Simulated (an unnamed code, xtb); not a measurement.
**Relative energy of two structures of CH6LiSi2+**

We compare I, a singlet given by its coordinates, with II, a singlet given by its coordinates. Both are isolated ions in the gas phase, relaxed with PBE0-D3(BJ)/pcseg-1.

I (Å):

```yaml
atoms:
  - { symbol: C, position_ang: [-1.4161, 0.7155, 1.6993] }
  - { symbol: Li, position_ang: [0.3563, -1.9092, 4.2347] }
  - { symbol: Si, position_ang: [0.0967, -0.3177, 2.2580] }
  - { symbol: Si, position_ang: [-1.4212, -0.4338, 0.2527] }
  - { symbol: H, position_ang: [1.2152, 0.3277, 1.4967] }
  - { symbol: H, position_ang: [-2.2980, 0.6488, 2.3427] }
  - { symbol: H, position_ang: [-1.1856, 1.7571, 1.4558] }
  - { symbol: H, position_ang: [-0.2288, -1.3696, 0.9163] }
  - { symbol: H, position_ang: [-2.4792, -1.4664, 0.1797] }
  - { symbol: H, position_ang: [-0.8124, 0.0150, -1.0169] }
```

Close contacts (Å): C1–Si3 1.92, C1–Si4 1.85, Li2–Si3 2.55, Si3–Si4 2.52, C1–H6 1.09, C1–H7 1.09, Si3–H5 1.50, Si3–H8 1.74, Si4–H8 1.65, Si4–H9 1.48, Si4–H10 1.48.

II (Å):

```xyz
10

C    -1.5401   -0.5990    1.7483
Li   -2.4872    1.2368    2.2712
Si   -1.3525   -0.7239    0.0238
Si    0.5474    0.0241   -1.1364
H    -0.6544   -0.4253    2.3715
H    -2.3345   -1.1745    2.2422
H    -2.5376   -1.2185   -0.7284
H     0.0906    1.0565   -2.1057
H     1.1207   -1.1627   -1.8236
H     1.4672    0.5881   -0.1128
```

Close contacts (Å): C1–Li2 2.13, C1–Si3 1.74, Si3–Si4 2.35, C1–H5 1.10, C1–H6 1.10, Si3–H7 1.49, Si4–H8 1.49, Si4–H9 1.49, Si4–H10 1.49.

Energies in hartree; the thermal terms are from PBE0-D3(BJ)/pcseg-1 harmonic frequencies (ideal gas, rigid rotor, one conformer each, 298.15 K, 1 atm) and include the zero-point energy:

|  | I | II |
| --- | --- | --- |
| E, CCSD(T)/def2-TZVP | −626.993354 | −626.985109 |
| zero-point energy | 0.062267 | 0.059807 |
| H(298 K) − E | 0.069632 | 0.068309 |
| G(298 K) − E | 0.032670 | 0.028362 |

Work out ΔE, ΔE₀, ΔH and ΔG for I → II in kJ/mol (1 Eh = 2625.50 kJ/mol) and the equilibrium ratio [II]/[I].

1. ΔE = −626.985109 − (−626.993354) = +0.008245 Eh = +21.65 kJ/mol.
2. ΔE₀ = ΔE + ΔZPE = +0.008245 + (−0.002460) Eh = +15.19 kJ/mol.
3. ΔH = ΔE + (−0.001323) Eh = +18.17 kJ/mol.
4. ΔG = ΔE + (−0.004308) Eh = +10.34 kJ/mol, so ΔS = (ΔH − ΔG)/T = +26.3 J/(mol K).
5. kT = 0.9442 mEh, so K = [II]/[I] = exp(−ΔG/kT) = exp(−4.17) ≈ 0.015.

Structure I is favoured at this temperature. An error of 4 kJ/mol in ΔG would change K by a factor of 5. Mirror images and further conformers aren't counted.

Other levels gave ΔE = +24.8 (PBE0-D3(BJ)/pcseg-1); +13.7 (HF/def2-TZVP); +23.7 (MP2/def2-TZVP) kJ/mol. The correlated steps freeze 11 core orbitals; the last core shell of Li is correlated, in a basis made for valence electrons. Programs: unnamed code.

The unnamed code was a development build.
